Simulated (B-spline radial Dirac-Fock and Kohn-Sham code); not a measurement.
Auger decay of the M3 hole in Md²⁺

System: mendelevium as Md²⁺, configuration [Rn] 5f13.

Calculated with a radial atomic solver, using a relativistic independent-particle model: LDA orbitals of the hole state, radiative multipoles to third order, Auger rates from the Coulomb interaction with a continuum orbital, Dirac-Fock energies. Kinetic energies are configuration averages from the vacuum level; the two-hole energies are estimated from single-hole states.

```
transition  kinetic energy (eV)  width (meV)  share (%)
   M3-M5N6                    –         3010       24.8
   M3-M5N7                    –         3650       30.1
   M3-M5O1                421.8          354        2.9
   M3-M5O2                508.1          393        3.2
   M3-M5O3                612.8          348        2.9
   M3-M5O7                902.9          222        1.8
   M3-N3N5               3040.5          283        2.3
   M3-N3N6                    –          223        1.8
   M3-N3N7                    –          253        2.1
   M3-N6N7                    –          272        2.2
```

A dash stands for an energy that rests on an unreliable hole state.

Coster-Kronig rates are the weakest part of this model and often come out 1.5 to 2.5 times too large. The listed channels hold 74 % of the non-radiative rate. Summed by principal shells, of 12.1 eV in all: MMN 55.4 %, MNN 18.4 %, MMO 18.1 %, MNO 5.4 %, MMP 1.8 %, MOO 0.4 %.
